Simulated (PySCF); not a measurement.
## Two-dimensional NMR puzzle

Compound of formula C$_{6}$H$_{9}$NSi. Correlations simulated from computed shifts and the bond graph:

HSQC (one-bond C–H):
```csv
δH,δC
6.53,138.6
6.48,144.5
6.31,144.5
6.08,135.9
5.89,135.9
1.99,26.1
```

COSY cross peaks (H two or three bonds apart, from the bond graph; peaks can be absent where the dihedral angle is near 90°):
```csv
δH,δH
6.53,6.48
6.53,6.31
6.53,4.50
6.48,6.31
6.08,5.89
4.50,1.99
```

HMBC (two and three bonds, from the bond graph):
```csv
δH,δC
6.53,"144.5, 26.1"
6.48,138.6
6.31,138.6
6.08,"128.0, 124.0, 26.1"
5.89,"128.0, 124.0, 26.1"
4.50,"144.5, 138.6, 128.0, 26.1"
1.99,"138.6, 135.9, 128.0, 124.0"
```

Carbons without hydrogens: δ 128.0, 124.0.

[PySCF 2.14: GIAO PBE0/pcSseg-1 shieldings; structure optimised with GFN2-xTB; single conformer; no solvent; rapidly exchanging positions averaged; no relativistic terms]

δ = σ(ref) − σ, references computed at the same level: $^{1}$H (31.72 ppm), $^{13}$C (186.93 ppm) vs TMS.

Exchangeable hydrogens are left out of these lists.

**Question.** Work out the connectivity.

**Answer.** SMILES C=C[SiH2]CC(=C)C#N.

Structure with atom numbers: `[CH2:1]=[CH:2][SiH2:3][CH2:4][C:5](=[CH2:6])[C:7]#[N:8]` (H(Xn): hydrogen on atom n). Ha(C6) is cis to C4; Ha(C1) is cis to Si3; Hb(C6) is trans to C4; Hb(C1) is trans to Si3.

- δC 144.5 is C1, a terminal =CH2 carbon (δH 6.31, 6.48).
- δC 138.6 is C2, an alkene CH (δH 6.53).
- δC 135.9 is C6, a terminal =CH2 carbon (δH 5.89, 6.08).
- δC 128.0 is C5, a fully substituted alkene carbon.
- δC 124.0 is C7, a nitrile carbon.
- δC 26.1 is C4, an allylic sp3 CH2 bonded to Si (δH 1.99).
- HMBC from δH 6.08 reaches the proton-free carbons C5, C7.
- HMBC from δH 5.89 reaches the proton-free carbons C5, C7.
- HMBC from δH 4.50 reaches the proton-free carbon C5.
- HMBC from δH 1.99 reaches the proton-free carbons C5, C7.
- COSY links 6.53–6.48, 6.53–6.31, 6.53–4.50, 6.48–6.31, 6.08–5.89, 4.50–1.99.

This is the structure that produced the data.

Shifts are as computed. Against solution values, carbons near 30 ppm lie about +3 ppm off and those near 130 ppm about +5 ppm. Of 1211 compounds with measured shifts, 218 miss one by over three times the rms of a fit or turn the order of signals round; such compounds aren't used in these exercises.

Cost: the PBE0/pcSseg-1 NMR shielding run behind this (17 atoms in its input) took 29 s of wall time on one thread of Arm Neoverse V2, with a peak memory of 0.87 GiB. The host was shared with other jobs.
